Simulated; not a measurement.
Og I, configuration [Rn] 5f14 6d10 7s2 7p6 (a chosen configuration; the ground configuration is not known).

Calculated with a radial shooting solver on a logarithmic mesh with Libxc functionals: Dirac Kohn-Sham, BLYP, spin-unpolarised, spherical densities, finite nucleus; Fermi nuclear charge, rms radius 6.14 fm (estimated from 0.836 A^(1/3) + 0.57 fm).

Energy parts (hartree):
total: -54844.4129
kinetic: 83824.5684
electron-nucleus: -156976.7096
Hartree: 19095.3282
exchange-correlation: -787.6000

Orbitals (lengths in bohr, moments of r in powers of bohr; r(max) is where P^2 peaks; r(90%) holds 90 % of the orbital's charge):
orbital  occ.  eigenvalue (hartree)    r(max)      <r^2>  r(90%)
1s1/2       2             -8142.463  0.004508  0.0001158  0.0171
2s1/2       2             -1700.601   0.03106   0.001625  0.0590
2p1/2       2             -1668.235   0.01921   0.001007  0.0489
2p3/2       4             -1125.169   0.03246   0.002154  0.0685
3s1/2       2             -461.7980   0.09047    0.01091   0.145
3p1/2       2             -443.7007   0.08143   0.009368   0.137
3p3/2       4             -311.1525    0.1069    0.01536   0.172
3d3/2       4             -280.5538   0.08035    0.01116   0.152
3d5/2       6             -259.6144   0.08634    0.01265   0.161
4s1/2       2             -135.9045    0.2010    0.04907   0.299
4p1/2       2             -126.5108    0.1945    0.04699   0.295
4p3/2       4             -88.06814    0.2405    0.07066   0.359
4d3/2       4             -72.99281    0.2265    0.06640   0.354
4d5/2       6             -67.19261    0.2378    0.07289   0.370
4f5/2       6             -47.49960    0.1928    0.06124   0.350
4f7/2       8             -45.76376    0.1975    0.06404   0.357
5s1/2       2             -37.53321    0.3979     0.1862   0.574
5p1/2       2             -33.13009    0.3988     0.1903   0.583
5p3/2       4             -21.68036    0.4831     0.2804   0.706
5d3/2       4             -15.14942    0.4949     0.3086   0.750
5d5/2       6             -13.60077    0.5173     0.3383   0.785
6s1/2       2              -8.01074    0.7705     0.7229    1.13
6p1/2       2              -6.27750    0.7983     0.7971    1.19
5f5/2       6              -5.76141    0.5416     0.4237   0.901
5f7/2       8              -5.40146    0.5531     0.4435   0.922
6p3/2       4              -3.54123    0.9831      1.243    1.49
6d3/2       4              -1.43174     1.118      1.803    1.83
6d5/2       6              -1.17611     1.180      2.048    1.96
7s1/2       2              -0.98525     1.628      3.657    2.58
7p1/2       2              -0.53154     1.811      4.947    3.05
7p3/2       4              -0.19706     2.459      10.29    4.48

The highest occupied level is 7p3/2 at -5.362 eV. Summed over all electrons, <r^2> = 99.42 bohr^2, which gives a Langevin (diamagnetic) susceptibility term of -78.7 x 10^-6 cm^3/mol. The density falls to 0.001 e/bohr^3 at r = 4.89 bohr.

Time and hardware: the calculation behind this took 0.35 s (wall time) on one thread (processor not recorded).
